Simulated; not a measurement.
Consider the ligand exchange at the Al–Te bond: `[CH3][AlH][Te][SiH3]` + `NBO` → `[CH3][AlH][O]BN` + `[SiH3][TeH]`.

Isolated molecules relaxed with PBE0-D4/def2-TZVP; ΔE leaves out vibrations. CCSD(T)/CBS adds triple-zeta CCSD(T) − MP2 to the extrapolated MP2 energy (def2 sets, frozen cores). This one scheme is used for every species. DFT in def2-TZVPP. B3LYP here is the variant with VWN-RPA as its local correlation; programs differ in this. Elements past krypton have def2 core potentials. For Te outer-core shells are correlated without core-valence functions, which leaves a few kJ/mol of doubt a bond. One conformer a species, not always the lowest.

```tsv
level	ΔE (kcal/mol)
PBE0-D4	-0.4
B3LYP-D4	-4.8
r2SCAN	-3.3
HF/def2-TZVPP	-6.9
CCSD(T)/def2-TZVPP	-3.3
HF/def2-QZVPP	-7.5
MP2/def2-QZVPP	-1.1
SCS-MP2/def2-QZVPP	-3.2
```

(1) What does CCSD(T)/CBS give? (Best estimate.)

Largest T1 diagnostic among the species: 0.012.

Answers

(1) Computed: -2.4 kcal/mol. The listed levels differ from it by 2.0, -2.4, -0.9, -4.5, -0.9, -5.1, 1.3, -0.8 kcal/mol.

The D4 term adds +1.8 kcal/mol with B3LYP and +1.0 kcal/mol with PBE0; it sums over pairs of atoms, weighted by their polarisabilities, and B3LYP, whose exchange is more repulsive, gets the larger term. In def2-TZVPP, CCSD(T) changes the Hartree–Fock value by +3.6 kcal/mol (the triples alone add +0.9 kcal/mol) and MP2 changes it by +5.4 kcal/mol.

CCSD(T)/CBS has its own doubt, a few kJ/mol and more with outer-core shells, so smaller differences from it don't rank the levels.

Wall times of runs on species here (6 to 12 atoms): PBE0-D4/def2-TZVPP single point (4 runs), 1.8 to 5.5 s each on 2 to 4 threads; CCSD(T)/def2-QZVPP single point, 6.5 s on one NVIDIA H100 GPU, with 2 threads; MP2/def2-QZVPP single point (3 runs), 9 to 40 s each on 2 to 4 threads; CCSD(T)/def2-TZVPP single point (4 runs), 18 s to 4.3 min each on 2 to 4 threads. The processor was Arm Neoverse V1 (where recorded). Some hosts and some GPUs were shared, so the times are rough. The program was a development build.
